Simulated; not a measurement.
Values are calculated unless marked as measured or tabulated.
Q: The mean radii <r> (bohr) of the occupied orbitals of an atom or ion are listed with their occupations. Level of theory: scalar-relativistic Kohn-Sham, r2SCAN, spin-unpolarised, spherical densities, finite nucleus; meta-GGA in the generalised Kohn-Sham scheme; Fermi nuclear charge, rms radius of each element as measured or else 0.836 A^(1/3) + 0.57 fm (a radial shooting solver on a logarithmic mesh with Libxc functionals).

orbital  occ.      <r>
1s          2  0.01431
2s          2  0.05914
2p          5  0.05431

Name the element and its charge.

A: Z = 89, actinium, charge +80: Ac80+ in [He] 2s2 2p5. The 1s radius gives Z: for a bare nucleus <r> = (2 gamma + 1)/(2Z) with gamma = sqrt(1 - (Z/c)^2), 0.01416 bohr for Z = 89, and screening makes it slightly larger (0.01431 here). The occupations add up to 9, and the charge is Z minus that.

The calculation behind this took 0.05 s of wall time on one thread (processor not recorded).
